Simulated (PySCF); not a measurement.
# Dipole moment and polarisability of cis-Ti(THF)2F4

Species: cis-Ti(THF)2F4, C8H16F4O2Ti (singlet state).
Structure used (PBE0-D3(BJ)/def2-SVP), in Å, numbered top down from 1:
```
atom  x, y, z in Å
Ti1   -1.485    0.012   -1.264
O2    -1.164    0.030    0.921
C3    -0.819   -1.121    1.698
C4    -1.009   -0.679    3.137
C5    -2.179    0.291    3.011
C6    -1.862    1.006    1.710
H7     0.210   -1.411    1.443
H8    -1.486   -1.952    1.420
H9    -1.208   -1.524    3.812
H10   -0.113   -0.154    3.504
H11   -3.126   -0.263    2.917
H12   -2.274    0.984    3.859
H13   -2.748    1.330    1.150
H14   -1.199    1.874    1.855
F15   -1.489   -0.012   -3.013
O16    0.711    0.012   -1.358
C17    1.547    1.146   -1.111
C18    2.949    0.655   -1.421
C19    2.690   -0.331   -2.557
C20    1.395   -0.993   -2.121
H21    1.393    1.463   -0.071
H22    1.234    1.971   -1.771
H23    3.629    1.473   -1.696
H24    3.378    0.135   -0.549
H25    2.543    0.211   -3.505
H26    3.503   -1.056   -2.705
H27    0.743   -1.292   -2.954
H28    1.559   -1.868   -1.473
F29   -3.204    0.027   -0.918
F30   -1.154    1.749   -0.972
F31   -1.126   -1.723   -0.984
```

Level: CAM-B3LYP/def2-SVPD (PySCF), static field, nuclei fixed, core orbitals frozen in the response. The polarisability tensor in these axes (au):

```
x   134.49  -1.85  -9.70
y    -1.85 123.94   1.98
z    -9.70   1.98 137.29
```

**Question.** Give the principal values, the mean and the anisotropy Δα = √{½[(α1 − α2)² + (α2 − α3)² + (α1 − α3)²]}.

**Answer.** Principal values 123.61, 126.10 and 146.02 au; mean 131.91 au = 19.55 Å³ = 21.75 × 10⁻⁴⁰ C²·m²/J; Δα = 21.28 au (16 % of the mean).

**Question.** What is the dipole moment, and where does it point?

**Answer.** (5.21, -0.04, 4.35) D, 6.79 D in size, pointing from the negative to the positive side. Measured along this direction, the outermost atoms are F15 and F29 at the negative end and H24 and H10 at the positive end.

**Question.** Sum over states: ᾱ = Σ f/ω², ω in Eh. What share falls to these 15 lowest TDDFT singlets (eV, f)? 5.61, 0.0104; 5.71, 0.0120; 5.84, 0.0051; 5.93, 0.0039; 6.10, 0.0006; 6.18, 0.0018; 6.80, 0.0000; 6.86, 0.0003; 6.90, 0.0026; 6.97, 0.0009; 6.98, 0.0005; 7.02, 0.0011; 7.16, 0.0008; 7.19, 0.0034; 7.21, 0.0010.

**Answer.** They add up to 0.92 au, 0.7 % of the 131.91 au; the largest single term is 0.27 au, from the state at 5.71 eV. Terms in order: 0.24, 0.27, 0.11, 0.08, 0.01, 0.04, 0.00, 0.01, 0.04, 0.01, 0.01, 0.02, 0.01, 0.05, 0.01 au. Higher excitations give the rest. The strengths listed sum to 0.045.

**Question.** Find the Langevin capture rate constant for H3+ (3.023 u) meeting this molecule (268.057 u), k = 2.342 × 10⁻⁹ cm³/s × √(α in Å³ / reduced mass in u).

**Answer.** The reduced mass is 2.99 u, so k = 5.99 × 10⁻⁹ cm³/s. The formula leaves out the permanent dipole, which adds to the capture rate.

**Question.** Orientational against electronic polarisability at 350 K (dilute gas, rigid molecules)?

**Answer.** In Gaussian units μ²/3kT = 317.81 Å³ against 19.55 Å³, a ratio of 16.26; the Debye molar polarisation (4π/3)N_A(α + μ²/3kT) is 851.0 cm³/mol, leaving out the vibrational part.

**Question.** What are the principal values of the traceless quadrupole moment, Θ = ½Σq(3rr − r²1), about the centre of nuclear charge?

**Answer.** -12.83, -8.93, 21.75 D·Å. The values depend on the origin, since the dipole doesn't vanish. The electronic extent ⟨r²⟩ about the same centre is 3767 bohr², a root-mean-square distance of 2.76 Å for the 138 electrons.

Geometry: PBE0-D3(BJ)/def2-SVP; no solvent, vibrations or thermal averaging.

Timing: the TDDFT CAM-B3LYP/def2-SVPD run behind this (31 atoms in its input) needed 7.2 min (wall time) on 2 threads of Intel Xeon Platinum 8488C, with a peak memory of 4.6 GiB. The host was shared with other jobs.
